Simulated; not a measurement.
All-electron atom: Pd II in [Kr] 4d7 4f2 (not the ground configuration). Calculated with a radial shooting solver on a logarithmic mesh with Libxc functionals: Dirac Kohn-Sham, BLYP, spin-unpolarised, spherical densities, finite nucleus; open shells are shared between the two j in proportion to 2j + 1; Fermi nuclear charge, rms radius 4.5318 fm.

Unscreened Slater integrals over Kohn-Sham orbitals (cm^-1). Large and small components are both included.

integral          value
F0(4f7/2,4f7/2)   31232
F2(4f7/2,4f7/2)   15987
F4(4f7/2,4f7/2)   10342
F6(4f7/2,4f7/2)  7544.5
F0(4f7/2,4f5/2)   31235
F2(4f7/2,4f5/2)   15987
F4(4f7/2,4f5/2)   10342
G2(4f7/2,4f5/2)   15987
G4(4f7/2,4f5/2)   10342
G6(4f7/2,4f5/2)  7544.2
F0(4f7/2,4d5/2)   41246
F2(4f7/2,4d5/2)  5254.7
F4(4f7/2,4d5/2)  1900.5
G1(4f7/2,4d5/2)  2661.2
G3(4f7/2,4d5/2)  1501.5
G5(4f7/2,4d5/2)  1020.3
F0(4f7/2,4d3/2)   41255
F2(4f7/2,4d3/2)  5173.8
G3(4f7/2,4d3/2)  1463.3
G5(4f7/2,4d3/2)  994.26
F0(4f5/2,4f5/2)   31238
F2(4f5/2,4f5/2)   15988
F4(4f5/2,4f5/2)   10342
F0(4f5/2,4d5/2)   41259
F2(4f5/2,4d5/2)  5260.7
F4(4f5/2,4d5/2)  1903.9
G1(4f5/2,4d5/2)  2667.3
G3(4f5/2,4d5/2)  1504.8
G5(4f5/2,4d5/2)  1022.5
F0(4f5/2,4d3/2)   41268
F2(4f5/2,4d3/2)  5179.7
G1(4f5/2,4d3/2)  2600.6
G3(4f5/2,4d3/2)  1467.1
F0(4d5/2,4d5/2)  150650
F2(4d5/2,4d5/2)   75481
F4(4d5/2,4d5/2)   49470
F0(4d5/2,4d3/2)  151430
F2(4d5/2,4d3/2)   75865
G2(4d5/2,4d3/2)   75827
G4(4d5/2,4d3/2)   49704
F0(4d3/2,4d3/2)  152230
F2(4d3/2,4d3/2)   76268

The calculation behind this needed 0.12 s of wall time on one thread (processor not recorded).
